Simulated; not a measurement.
Geometry optimisation, RKS PBE-D4/def2-SVP.

Input file:

```yaml
crystal:
  periodic: [false, false, false]
  atoms:
    - { symbol: B, position_ang: [0.2719, -1.4731, -1.3573] }
    - { symbol: Si, position_ang: [0.0575, -0.3419, 0.2278] }
    - { symbol: "N", position_ang: [1.6618, -0.0137, 0.8717] }
    - { symbol: O, position_ang: [-0.7958, -1.1687, 1.3981] }
    - { symbol: C, position_ang: [-0.7771, 1.2659, -0.2288] }
    - { symbol: Br, position_ang: [-1.0319, 2.3575, 1.38] }
    - { symbol: H, position_ang: [-0.2634, -2.4883, -1.4101] }
    - { symbol: H, position_ang: [0.8696, -1.0071, -2.3043] }
    - { symbol: H, position_ang: [1.572, 0.5642, 1.7985] }
    - { symbol: H, position_ang: [2.185, 0.601, 0.2202] }
    - { symbol: H, position_ang: [-1.7823, -1.2571, 1.022] }
    - { symbol: H, position_ang: [-0.1312, 1.8396, -0.9179] }
    - { symbol: H, position_ang: [-1.8157, 1.0869, -0.6851] }
basis:
  gaussian: { orbitals: def2-SVP }
hamiltonian:
  xc: pbe
  dispersion: d4
relax:
  f_tol: 0.015
  max_steps: 40
```

Run as:

```bash
$ dft run input.yaml --threads 2 --pin off --max-ram 3072MiB --backend cpu --events-out ev --progress --plain --runs-dir out
```

Question: Where does it end, and by what steps?

Answer: The run ended unconverged. After 39 steps the energy has fallen by 1.381 eV; H9 moved furthest, 1.62 Å. Joined: B1–N3.

```
step  energy less start (eV)  largest force component (eV/Å)  accepted
   0                  0.0000                           3.279       yes
   2                 -0.4789                           0.526       yes
   4                 -0.5021                           0.942        no
   6                 -0.5522                           0.116       yes
   8                 -0.5769                           0.125       yes
  10                 -0.5854                           0.115       yes
  12                 -0.6123                           0.293       yes
  14                 -0.6238                           0.360       yes
  16                 -0.6349                           0.101       yes
  18                 -0.6401                           0.115       yes
  20                 -0.6417                           0.205        no
  22                 -0.6460                           0.123       yes
  24                 -0.6424                           0.519        no
  26                 -0.6596                           0.331       yes
  28                 -0.6679                           0.804       yes
  30                 -0.7545                           0.489       yes
  32                 -0.9523                           0.786       yes
  34                 -1.1626                           2.047        no
  36                 -1.3475                           0.556       yes
  38                 -1.3765                           0.238       yes
  39                 -1.3806                           0.076       yes
```

```xyz
13
Properties=species:S:1:pos:R:3
B 0.910 -1.312 -1.039
Si -0.575 -0.438 -0.078
N 1.326 -0.368 0.219
O -1.316 -1.030 1.301
C -1.059 1.391 -0.288
Br -1.170 2.278 1.486
H 1.073 -2.499 -0.826
H 1.211 -0.835 -2.118
H 1.686 -0.861 1.044
H 1.884 0.474 0.035
H -1.562 -0.311 1.922
H -0.325 1.957 -0.897
H -2.061 1.519 -0.746
```

Time of the run: 80 s on 2 threads of Intel(R) Xeon(R) 6975P-C (Granite Rapids) (shared host), peak memory 0.25 GiB.
